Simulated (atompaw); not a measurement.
**Sb: PAW (atompaw) pseudisation with PBE, scalar-relativistic reference atom.**

- Element: Sb
- Generator: atompaw 4.2.0.5
- Type: PAW
- Functional: PBE
- Relativity: scalar-relativistic
- Frozen core: [Kr]
- Valence charge: 15
- Reference configuration: 4d10 5s2 5p3
- Partial waves: 5s (bound); 5s channel at -0.45 Ry; 5p (bound); 5p channel at 3.6 Ry; 4d (bound); 4d channel at -2.05 Ry
- Local potential: ultrasoft scheme with l = 3 at 0.5 Ry, radius 2.00 bohr
- Core correction: smooth core density matched at 1.90 bohr
- Augmentation charge: sinc compensation charge, radius 2.00 bohr; PAW radius 2.10 bohr; waves and projectors: bloechl

All-electron outer shells of the reference configuration (PBE, scalar-relativistic, ld1.x):

```tsv
shell	level (eV)	outermost node (bohr)	outermost maximum (bohr)
4s	-148.83	0.39	0.73
4p	-101.79	0.39	0.76
4d	-33.51	0.38	0.84
5s	-12.83	0.95	1.90
5p	-4.83	1.04	2.35
```

Task: Does this generation succeed?

Result: No. atompaw 4.2.0.5 stopped with "atompaw: terminating projector 1000": the iteration for the Blöchl projector did not settle.

Run time: the atompaw run behind this lasted 3 s of wall time on one thread (processor not recorded).
